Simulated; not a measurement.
**A geometry optimisation of C2H7Al2+ with PBE0-D3(BJ)/pcseg-1**

The starting geometry of this gas-phase singlet was optimised with GFN2-xTB.

```xyz
11

C     2.0288   -1.5169    2.9765
C    -1.3521   -0.9227    1.0509
Al    0.4587   -1.1601    1.8571
Al   -0.4404   -0.2878   -0.6345
H     2.1006   -2.5775    3.2569
H     2.0093   -0.9356    3.9094
H     2.9511   -1.2511    2.4345
H     1.1457   -0.4095   -0.1660
H    -1.9778   -0.2088    1.6162
H    -1.9323   -1.8624    1.0225
H    -0.7331    0.2160   -2.0538
```

Problem. Predict what becomes of its bonds when it is optimised with PBE0-D3(BJ)/pcseg-1.

Solution. A new bond forms, giving a structure with H8 bridging Al3 and Al4, given below by its coordinates. Contacts that close: Al3–H8 (2.26 → 1.83 Å).

The energy falls by 0.27 eV over 44 steps:

```csv
step,E − E(last) (eV)
1,0.270
6,0.007
11,0.006
15,0.006
20,0.003
25,0.001
30,0.000
34,0.000
39,0.000
44,0.000
```

Final geometry (Å):

| atom | x (Å) | y (Å) | z (Å) |
| --- | --- | --- | --- |
| C | 1.9948 | -1.5002 | 2.9029 |
| C | -1.2772 | -0.7583 | 1.1471 |
| Al | 0.5470 | -1.0829 | 1.7218 |
| Al | -0.5613 | -0.4468 | -0.6276 |
| H | 2.5327 | -2.3922 | 2.5535 |
| H | 1.6361 | -1.6870 | 3.9228 |
| H | 2.7180 | -0.6735 | 2.9335 |
| H | 1.0710 | -0.7609 | -0.0030 |
| H | -1.7891 | 0.0972 | 1.6202 |
| H | -1.9759 | -1.6066 | 1.2470 |
| H | -0.6377 | -0.1052 | -2.1485 |

Frequencies at the end are all real (lowest 51 cm⁻¹). Run with an electronic-structure code, 78 s on 2 threads of Arm Neoverse V2 (shared host).
